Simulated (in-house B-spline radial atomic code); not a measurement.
## Removing one electron from Ra6+

Closed shell [Xe] 4f14 5d10 6s2 (6p1/2)2. Computed with a B-spline radial code for spherical atoms: Koopmans values of Dirac-Hartree-Fock plus a diagonal self-energy, in second order or with its direct term screened (direct RPA, with the hole-particle interaction, or full time-dependent Hartree-Fock), linearised in energy; no-pair Dirac-Coulomb Hamiltonian, finite nucleus. Shifts add to the Koopmans value (the ΔSCF shift is orbital relaxation alone); the final value takes TDHF screening with Breit and QED.

The shells are closed in jj coupling only; the real ground state mixes other jj configurations.

Command:
```bash
python run_mb.py task.json out
```
Settings (nuclear radius in fm, box in bohr, cutoff in hartree; a minus after a letter marks j = l - 1/2):
```
basis_form          2
Z                   88
core_configuration  [Xe] 4f14 5d10 6s2 6p-2
rms_radius          5.7211
mass_number         226
speed_of_light      137.036
box_radius          9.762
lmax                7
intervals           61
virtual_cutoff      30976.0
```

Time taken, with all properties: 2.1 min on 1 thread of Arm Neoverse V2, on a shared host.

Energies in eV:

| subshell | Koopmans | ΔSCF shift | second order | direct RPA | hole-particle | TDHF | Breit + QED | final |
| --- | --- | --- | --- | --- | --- | --- | --- | --- |
| 6p1/2 | 83.07 | -0.311 | ? | ? | ? | ? | ? | ? |

**Question.** What does the self-energy do to 6p1/2?

**Answer.** It shifts the removal energy by 1.112 eV in second order, 0.944 with direct RPA, 1.003 with the hole-particle term and 1.067 with TDHF screening (quasi-particle weight 0.977); Breit and QED add -0.125 eV. The final value is 84.01 eV, against 82 ± 2 eV (NIST, tabulated theory).
